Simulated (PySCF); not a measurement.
## Finite-field polarisability of V²⁺ (vanadium, charge +2)

[Ar] 3d3, high-spin 4F determinant. Calculation: PySCF 2.14, in x2c-TZVPPall with one added diffuse shell each of s, p, d, f type (7s6p5d3f1g, 80 functions); scalar relativity by spin-free X2C-1e. Frozen: [Ar]. Energy changes in a uniform field (μhartree):

| axis | F (au) | HF | MP2 | CCSD | CCSD(T) |
| --- | --- | --- | --- | --- | --- |
| x | 0.0071 | -99.822 | -102.886 | -104.390 | -104.523 |
| x | 0.0142 | -399.448 | -411.730 | -417.757 | -418.293 |
| y | 0.0071 | -99.822 | -102.886 | -104.390 | -104.523 |
| y | 0.0142 | -399.448 | -411.730 | -417.757 | -418.293 |
| z | 0.0071 | -99.822 | -102.886 | -104.390 | -104.523 |
| z | 0.0142 | -399.448 | -411.730 | -417.757 | -418.293 |

(1) Derive α along x at CCSD(T) from the two fields.

(2) And the mean polarisability at each level?

## Answers

(1) With ΔE = −αF²/2 − γF⁴/24, α = −(16 ΔE(F) − ΔE(2F))/(6F²) = 4.146 bohr³.

(2) HF 3.960, MP2 4.081, CCSD 4.141, CCSD(T) 4.146 bohr³.
